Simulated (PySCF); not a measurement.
**NMR parameters of Hf(C5H4SH)Cl3**

Hf(C5H4SH)Cl3, C5H5Cl3HfS, point group C1.

Bonds: Hf1-C2 2.485 Å, Hf1-C4 2.476 Å, Hf1-C5 2.484 Å, Hf1-C6 2.492 Å, Hf1-C7 2.500 Å, Hf1-Cl13 2.368 Å, Hf1-Cl14 2.352 Å, Hf1-Cl15 2.353 Å, C2-S3 1.759 Å, C2-C4 1.422 Å, C2-C7 1.420 Å, C4-C5 1.417 Å, C5-C6 1.415 Å, C6-C7 1.415 Å. S3 carries H8; C4 carries H9; C5 carries H10; C6 carries H11; C7 carries H12.

GIAO calculations in PySCF 2.14 on the PBE0-D3(BJ)/def2-SVP structure: isolated species, scalar relativity only through the core potential, equivalent atoms averaged; basis pcSseg-1 (def2-TZVP on Hf).

Task: Give the isotropic shieldings (ppm) with B3LYP, PBE0.

Result: 
```json
{"atoms": "Cl13/Cl14/Cl15", "environment": "chlorine bonded to Hf", "B3LYP": "553", "PBE0": "578"}
{"atoms": "S3", "environment": "sulfur bonded to C, H", "B3LYP": "504", "PBE0": "531"}
{"atoms": "C2", "environment": "carbon bonded to 2 C, Hf, S", "B3LYP": "52.1", "PBE0": "59.3"}
{"atoms": "C4/C7", "environment": "carbon bonded to 2 C, Hf, H", "B3LYP": "57.6", "PBE0": "63.8"}
{"atoms": "C5/C6", "environment": "carbon bonded to 2 C, Hf, H", "B3LYP": "59.5", "PBE0": "65.4"}
{"atoms": "H9/H12", "environment": "hydrogen on a carbon bonded to 2 C, Hf", "B3LYP": "24.97", "PBE0": "24.73"}
{"atoms": "H10/H11", "environment": "hydrogen on a carbon bonded to 2 C, Hf", "B3LYP": "25.01", "PBE0": "24.78"}
{"atoms": "H8", "environment": "hydrogen on a sulfur bonded to C", "B3LYP": "27.64", "PBE0": "27.34"}
{"atoms": "HOMO–LUMO gap (eV)", "environment": "–", "B3LYP": "4.96", "PBE0": "5.37"}
```

Task: And the chemical shifts, against references computed in the same way?

Result: 
```csv
atoms,"nucleus, reference",B3LYP,PBE0
Cl13/Cl14/Cl15,"³⁵Cl, HCl",377,366
S3,"³³S, CS2",-19,-36
C2,"¹³C, TMS",127.2,125.1
C4/C7,"¹³C, TMS",121.6,120.7
C5/C6,"¹³C, TMS",119.7,119.1
H9/H12,"¹H, TMS",6.42,6.54
H10/H11,"¹H, TMS",6.37,6.49
H8,"¹H, TMS",3.74,3.92
```

Task: Which part of the shielding of Cl13/Cl14/Cl15 depends on the functional?

Result: Diamagnetic: B3LYP 1150, PBE0 1149 ppm; paramagnetic: B3LYP -597, PBE0 -572 ppm. The diamagnetic part, set mainly by inner electrons, hardly moves; the paramagnetic part goes with low-lying magnetically allowed excitations and carries the spread.

Hf is described by an effective core potential, so it has no shielding of its own here; spin–orbit effects on the atoms bonded to it, which can be large, are absent, and the values of these neighbours are rough. The averaged Cl atoms aren't alike in the static structure (σ from 513 to 592 ppm); the average presumes fast exchange among these sites.

Wall time of the runs with 15 atoms in the input: B3LYP/pcSseg-1 Hf:def2-TZVP NMR shielding, 89 s; PBE0/pcSseg-1 Hf:def2-TZVP NMR shielding, 91 s. They ran on one thread of Arm Neoverse V1. Each time covers all that its run computed. The hosts were shared, so the times are rough.
